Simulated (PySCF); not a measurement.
Order these species by their calculated properties.

Species are written as SMILES; each is one conformer at its optimised geometry, gas phase, non-relativistic unless stated; the electronic structure was computed with PySCF and density fitting.

The conformers computed, where there is a choice (atom-mapped SMILES and torsion angles):
- `[CH2:1]=[CH:2][CH2:3][CH2:4][Si@@H:5]([CH3:6])[CH:7]([CH3:8])[CH3:9]`: C1–C2–C3–C4 120°, C2–C3–C4–Si5 176°, C3–C4–Si5–C6 58°, C4–Si5–C7–C8 -178°
- `[CH3:1][O:2][Si@@H:3]([F:4])[C:5]([F:6])([F:7])[F:8]`: C1–O2–Si3–F4 -63°, O2–Si3–C5–F6 -47°
- `[CH3:1][CH:2]([CH3:3])[n+:4]1[n:5][n:6]([CH3:7])[cH:8][c:9]1[F:10]`: C1–C2–N4–N5 -49°
- `[CH2:1]=[C:2]([CH3:3])[CH2:4][Si@H:5]([CH3:6])[CH:7]([CH3:8])[CH3:9]`: C1–C2–C4–Si5 -102°, C2–C4–Si5–C6 176°, C4–Si5–C7–C8 63°
- `[CH3:1]/[CH:2]=[CH:3]\[C@H:4]([F:5])[SiH2:6][S:7][CH2:8][SiH3:9]`: C2–C3–C4–F5 -150°, C3–C4–Si6–S7 -62°, C4–Si6–S7–C8 82°, Si6–S7–C8–Si9 -173°
- `[CH2:1]=[CH:2][P@@H:3](=[O:4])[C@@H:5]([CH3:6])[CH2:7][CH3:8]`: C1–C2–P3–O4 -6°, C2–P3–C5–C6 64°, P3–C5–C7–C8 -63°
- `[CH3:1][CH2:2][P@@:3]1(=[O:4])[CH2:5][CH2:6][C@@H:7]1[CH3:8]`: C1–C2–P3–O4 56°

The conformers of `C[C@@H]1CCC[P@@]1(C)=O` and `CCC[SiH]1CCCCC1` aren't listed.

(1) Rank by HOMO–LUMO gap, lowest first (PBE0/pcSseg-1 at GFN2-xTB geometries).
A. `C#Cc1ccc2cccc-2cc1`
B. `C(C[Si@H](C(C)C)C)C=C`
C. `CO[Si@@H](F)C(F)(F)F`
D. `CC(C)[n+]1nn(C)cc1F`
E. `C[C@@H]1CCC[P@@]1(C)=O`
F. `CCC[SiH]1CCCCC1`
G. `C=C(C)C[Si@H](C)C(C)C`

(2) Give the two extremes of that set in kcal/mol.

(3) Rank by smallest rotational constant, lowest first (GFN2-xTB).
A. `CC[P@@]1(=O)CC[C@@H]1C`
B. `n1(C)n[n+](c(c1)F)C(C)C`
C. `C/C=C\[C@H](F)[SiH2]SC[SiH3]`
D. `FC([Si@@H](OC)F)(F)F`
E. `C=C[P@@H](=O)[C@@H](C)CC`
F. `C=C(C)C[Si@H](C)C(C)C`

(4) Give the two extremes of that set in cm⁻¹.

(5) Rank by HOMO energy, lowest first (PBE0/pcSseg-1 at GFN2-xTB geometries).
A. `C=CCC[Si@@H](C)C(C)C`
B. `CO[Si@@H](F)C(F)(F)F`
C. `C/C=C\[C@H](F)[SiH2]SC[SiH3]`
D. `CC(C)[N+]1=NN(C)C=C1F`
E. `C[C@@H]1CCC[P@@]1(C)=O`
F. `C#CC1=CC=C2C=CC=C2C=C1`
G. `C1[SiH](CCC)CCCC1`

(6) By how much do the two ends of that ranking differ?

(7) Rank by dipole moment, highest first (PBE0/pcSseg-1 at GFN2-xTB geometries).
A. `C/C=C\[C@H](F)[SiH2]SC[SiH3]`
B. `C=C[P@@H](=O)[C@@H](C)CC`
C. `C=C(C)C[Si@@H](C(C)C)C`
D. `CO[Si@@H](F)C(F)(F)F`
E. `C#CC1=CC=C2C=CC=C2C=C1`

(8) Give the two extremes of that set in atomic units.

Results:

(1) A (3.39 eV), D (7.06 eV), G (7.33 eV), B (7.80 eV), E (8.21 eV), F (8.72 eV), C (9.75 eV).

(2) `C#Cc1ccc2cccc-2cc1`: 78 kcal/mol; `CO[Si@@H](F)C(F)(F)F`: 225 kcal/mol.

(3) C (0.457 GHz), F (0.740 GHz), B (0.815 GHz), E (0.932 GHz), D (1.070 GHz), A (1.202 GHz).

(4) `C/C=C\[C@H](F)[SiH2]SC[SiH3]`: 0.0152 cm⁻¹; `CC[P@@]1(=O)CC[C@@H]1C`: 0.0401 cm⁻¹.

(5) D (-13.03 eV), B (-9.10 eV), G (-7.55 eV), A (-7.29 eV), E (-7.17 eV), C (-6.82 eV), F (-5.90 eV).

(6) By 7.13 eV, between `C#Cc1ccc2cccc-2cc1` and `CC(C)[n+]1nn(C)cc1F`.

(7) B (3.66 D), D (2.55 D), A (1.99 D), E (0.60 D), C (0.44 D).

(8) `C=C(C)C[Si@H](C)C(C)C`: 0.17 au; `C=C[P@@H](=O)[C@@H](C)CC`: 1.44 au.

Run times: 10 timed runs behind this (PBE0/pcSseg-1 NMR shielding; inputs of 12 to 27 atoms) took 18 s to 2.6 min of wall time each (median 87 s), on one thread of various Arm Neoverse and Intel Xeon processors (where recorded). Some hosts were shared, so the times are rough.
